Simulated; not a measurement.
The numbers below are computed, except where a source is named.
All-electron atom: Cf75+ in [Ar] 3d5.

Code: a radial shooting solver on a logarithmic mesh with Libxc functionals. Model: Dirac Kohn-Sham, LB94 model potential, spin-unpolarised, spherical densities, finite nucleus; open shells fill j = l - 1/2 first; Fermi nuclear charge, rms radius 5.84 fm (estimated from 0.836 A^(1/3) + 0.57 fm).

Energy parts (hartree):
| part | energy |
|---|---|
| kinetic | 35422.1043 |
| electron-nucleus | -64903.5231 |
| Hartree | 3038.2064 |
(The LB94 potential has no energy functional, so no total or exchange-correlation energy is given.)

Orbitals (lengths in bohr, moments of r in powers of bohr):
[
 {"orbital": "1s1/2", "occ.": "2", "eigenvalue (hartree)": "-5202.724", "<1/r>": "137.9", "<r^4>": "1.383e-07", "<r>": "0.01238", "small-component weight": "1.48e-01"},
 {"orbital": "2s1/2", "occ.": "2", "eigenvalue (hartree)": "-1171.627", "<1/r>": "35.59", "<r^4>": "0.00001769", "<r>": "0.05085", "small-component weight": "3.56e-02"},
 {"orbital": "2p1/2", "occ.": "2", "eigenvalue (hartree)": "-1143.214", "<1/r>": "35.65", "<r^4>": "9.830e-06", "<r>": "0.04071", "small-component weight": "3.59e-02"},
 {"orbital": "2p3/2", "occ.": "4", "eigenvalue (hartree)": "-946.4958", "<1/r>": "24.70", "<r^4>": "0.00002062", "<r>": "0.05164", "small-component weight": "2.96e-02"},
 {"orbital": "3s1/2", "occ.": "2", "eigenvalue (hartree)": "-443.9115", "<1/r>": "13.36", "<r^4>": "0.0005495", "<r>": "0.1289", "small-component weight": "1.32e-02"},
 {"orbital": "3p1/2", "occ.": "2", "eigenvalue (hartree)": "-431.9447", "<1/r>": "13.32", "<r^4>": "0.0004489", "<r>": "0.1199", "small-component weight": "1.32e-02"},
 {"orbital": "3p3/2", "occ.": "4", "eigenvalue (hartree)": "-381.7045", "<1/r>": "10.35", "<r^4>": "0.0007367", "<r>": "0.1375", "small-component weight": "1.15e-02"},
 {"orbital": "3d3/2", "occ.": "4", "eigenvalue (hartree)": "-364.5602", "<1/r>": "10.23", "<r^4>": "0.0004307", "<r>": "0.1170", "small-component weight": "1.13e-02"},
 {"orbital": "3d5/2", "occ.": "1", "eigenvalue (hartree)": "-354.2956", "<1/r>": "9.679", "<r^4>": "0.0004942", "<r>": "0.1221", "small-component weight": "1.09e-02"},
 {"orbital": "4s1/2", "occ.": "0", "eigenvalue (hartree)": "-229.6646", "<1/r>": "6.709", "<r^4>": "0.006728", "<r>": "0.2481", "small-component weight": "6.59e-03"},
 {"orbital": "4p1/2", "occ.": "0", "eigenvalue (hartree)": "-224.5064", "<1/r>": "6.662", "<r^4>": "0.006224", "<r>": "0.2410", "small-component weight": "6.54e-03"},
 {"orbital": "4p3/2", "occ.": "0", "eigenvalue (hartree)": "-205.3317", "<1/r>": "5.554", "<r^4>": "0.008911", "<r>": "0.2648", "small-component weight": "5.93e-03"}
]

The highest occupied level is 3d5/2 at -9640.9 eV. For comparison, the ionisation energy in NIST's Atomic Spectra Database is 9660 eV (theoretical). In exact Kohn-Sham theory the highest level is minus the ionisation energy, but local and semilocal functionals leave it too shallow, through self-interaction and a potential that decays too fast; potentials with the right tail come closer. Summed over all electrons, <r^2> = 0.2647 bohr^2, which gives a Langevin (diamagnetic) susceptibility term of -0.21 x 10^-6 cm^3/mol. The density falls to 0.001 e/bohr^3 at r = 0.45 bohr.

Beside tabulated values, note that spin-unpolarised runs miss the spin-polarisation part of the exchange energy of open shells.

The calculation behind this took 0.1 s (wall time) on one thread (processor not recorded).
